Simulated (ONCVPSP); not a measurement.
# Fr: ONCV pseudisation with LDA (Perdew-Wang 92), scalar-relativistic reference atom.

| Quantity | Value |
| --- | --- |
| Element | Fr (Z = 87) |
| Generator | ONCVPSP 4.0.1 |
| Type | optimised norm-conserving Vanderbilt (ONCV) |
| Functional | LDA (Perdew-Wang 92) |
| Relativity | scalar-relativistic |
| Frozen core | [Xe] 4f14 5d10 6s2 |
| Valence charge | 7 |
| Reference configuration | 6p6 7s0.5 7p0.5 |
| Partial waves | 7s: rc 3.70 bohr, ncon 4, nbas 7, qcut 1.6 1/bohr, 2 projectors, debl 3.8 Ha; 6p+7p: rc 4.00 bohr, ncon 3, nbas 7, qcut 3.9 1/bohr, 2 projectors; d scattering state at 0.44 Ha: rc 3.70 bohr, ncon 3, nbas 7, qcut 2.6 1/bohr, 2 projectors, debl 1.6 Ha |
| Local potential | polynomial inside 2.55 bohr (lpopt 5, dvloc0 2 Ha) |
| Core correction | none |

In the d channel the program set the typed energies aside and used 0.050, 1.650 Ha.

All-electron outer shells of the reference configuration (LDA (PZ), scalar-relativistic, ld1.x):

```tsv
shell	level (eV)	outermost node (bohr)	outermost maximum (bohr)
6s	-29.47	0.88	1.58
6p	-13.09	1.01	1.93
7s	-2.75	2.11	4.41
7p	-1.03	2.78	6.92
```

Results:

```
Cutoffs needed           : 3.4 Ha and 6.4 Ha (the cutoffs (Ha) at which the residual kinetic energy of the hardest occupied pseudo-wave falls to 1 and 0.1 mHa per electron) The cutoffs count occupied waves only; projector 2 of the s channel, the hardest unoccupied one, needs 13 Ha at the loose tolerance.
Ghost test               : no bound ghost flagged; no localised positive-energy state flagged
Largest excitation error : +0.7 meV (all-electron minus pseudo) for 6p6 7s0 7p0, out of 4 test configurations
```

Generation and tests took about 5.7 s on one core of a shared server CPU.
